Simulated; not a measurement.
Au(CO)(CN) (AuC₂NO) was relaxed with PBE-D4 (def2-SVP) in these states: charge +1 doublet, neutral singlet. The geometries follow in no particular order.

In the def2 sets Au takes a core potential; there is no spin–orbit coupling.

A:

```xyz
5

Au    0.009   -0.093   -0.005
C     1.886    0.612   -0.371
O     2.925    1.012   -0.573
C    -1.836   -0.693    0.358
N    -2.985   -0.838    0.591
```

B:

Cartesian coordinates in Å:
```
Au 0.005 0.020 -0.013
C 0.427 1.632 -1.006
O 0.676 2.584 -1.592
C -0.426 -1.629 1.004
N -0.682 -2.607 1.607
```

**Question.** Judge from the bond lengths which geometry belongs to which state (an estimate).

**Answer.** A is the charge +1 doublet (Au1–C2 2.038 Å, C2–O3 1.131 Å, Au1–C4 1.974 Å); B is the neutral singlet (Au1–C2 1.940 Å, C2–O3 1.145 Å, Au1–C4 1.985 Å).

Of two timed runs behind this (PBE-D4/def2-SVP relaxation; inputs of 5 atoms), the shorter took 4.7 s of wall time and the longer 45 s, on 4 threads of AMD EPYC 7B13. The hosts were shared, so the times are rough. The program was a development build.
